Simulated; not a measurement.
Calculated with an electronic-structure code (gas phase, PBE0-D4/def2-TZVP geometries, no zero-point term in ΔE). CCSD(T)/CBS is the MP2 limit (def2-TZVPP, def2-QZVPP) plus CCSD(T) − MP2 in def2-TZVPP, frozen cores. Functionals use def2-TZVPP. One conformer a species, not always the lowest.

`C[SiH2][SiH2]C=N` + `OB[SiH3]` → `C[SiH2]B[SiH3]` + `N=C[SiH2]O`  (redistribution)

| level | ΔE (eV) |
| --- | --- |
| PBE-D4 | 0.76 |
| CCSD(T)/def2-TZVPP | 0.64 |
| MP2/def2-QZVPP | 0.60 |
| MP2/CBS(def2) | 0.58 |

**Question.** What does CCSD(T)/CBS give? (Best estimate.)

**Answer.** Computed: +0.60 eV. The listed levels differ from it by 0.16, 0.04, 0.00, -0.02 eV.

Largest T1 diagnostic among the species: 0.014.

From PBE to PBE0 (25 % exact exchange), in def2-TZVPP and without D4, ΔE moves by −0.06 eV. In def2-TZVPP, CCSD(T) changes the Hartree–Fock value by +0.13 eV (the triples alone add +0.03 eV) and MP2 changes it by +0.11 eV.

CCSD(T)/CBS has its own doubt, a few kJ/mol and more with outer-core shells, so smaller differences from it don't rank the levels.

Wall-clock times of runs on species here (8 to 14 atoms): PBE-D4/def2-TZVPP single point (4 runs), 1.8 to 4.4 s each; CCSD(T)/def2-TZVPP single point (4 runs), 23 s to 15 min each. They ran on 2 to 4 threads of various Arm Neoverse processors. The hosts were shared, and the program was a development build.
